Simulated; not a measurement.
C2H6F2OSi can be A, `C[Si](F)(F)CO`, or B, `CC(O)(F)[SiH2]F`.

Computed with an electronic-structure code on PBE0-D4/def2-TZVP structures; ΔE is electronic, products minus reactants. CCSD(T)/CBS is the MP2 limit (def2-TZVPP, def2-QZVPP) plus CCSD(T) − MP2 in def2-TZVPP, frozen cores. DFT in def2-TZVPP. B3LYP here is the variant with VWN-RPA as its local correlation; programs differ in this. Each species was taken in one conformer, which may not be the lowest.

Task: Which isomer does CCSD(T)/CBS put lower? Give the gap. (Estimate.)

Result: the program gave: A, by 247.0 kJ/mol.

Task: Give E(B) − E(A) in kJ/mol with ωB97M-V, CCSD(T)/def2-TZVPP, PBE0-D4, CCSD/def2-TZVPP, r2SCAN-D4, B3LYP-D4, B2PLYP. (An estimate is asked.)

Result: Computed: ωB97M-V 241.5, CCSD(T)/def2-TZVPP 242.8, PBE0-D4 238.3, CCSD/def2-TZVPP 245.5, r2SCAN-D4 242.3, B3LYP-D4 239.7, B2PLYP 244.2. None reverses the order clearly.

Largest T1 diagnostic: 0.012.

From PBE to PBE0 (25 % exact exchange), in def2-TZVPP and without D4, E(B) − E(A) moves by +8.1 kJ/mol.

Wall times of runs on species here (12 atoms): B97M-V/def2-TZVPP single point, 4.6 s; CCSD(T)/def2-TZVPP single point (2 runs), 6.9 to 11 min each. They ran on 4 threads of Arm Neoverse N1 or Arm Neoverse V2 (where recorded). Some hosts were shared with other jobs. The program was a development build.
